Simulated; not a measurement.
Values are calculated unless marked as measured or tabulated.
Coulomb parameter of the 5f shell of the thorium ion Th2+ in the model configuration [Rn] 5f1 6d1, as a second difference U = [E(n + 0.5) + E(n - 0.5) - 2 E(n)] / (0.5)^2 with all orbitals relaxed. "Bare": the charge of the atom changes with n. "Screened": the 6d shell takes up the change at fixed total charge, which measures U(5f,5f) + U(6d,6d) - 2 U(5f,6d). Level of theory: scalar-relativistic Kohn-Sham, SCAN, spin-unpolarised, spherical densities, finite nucleus; meta-GGA in the generalised Kohn-Sham scheme; Fermi nuclear charge, rms radius 5.7848 fm (a radial shooting solver on a logarithmic mesh with Libxc functionals).

| case | configuration | E - E(n) (eV) |
|---|---|---|
| start | [Rn] 5f1 6d1 | 0.000 |
| bare +0.5 | [Rn] 5f1.5 6d1 | -5.314 |
| bare -0.5 | [Rn] 5f0.5 6d1 | 8.074 |
| screened +0.5 | [Rn] 5f1.5 6d0.5 | 0.249 |
| screened -0.5 | [Rn] 5f0.5 6d1.5 | 0.144 |

U(bare) = 11.040 eV, U(screened by 6d) = 1.571 eV, against the Slater integral F0(5f,5f) = 15.127 eV with frozen orbitals.

Cost: 5 timed runs behind this needed 0.17 to 0.18 s of wall time each (median 0.18 s), on one thread (processor not recorded).
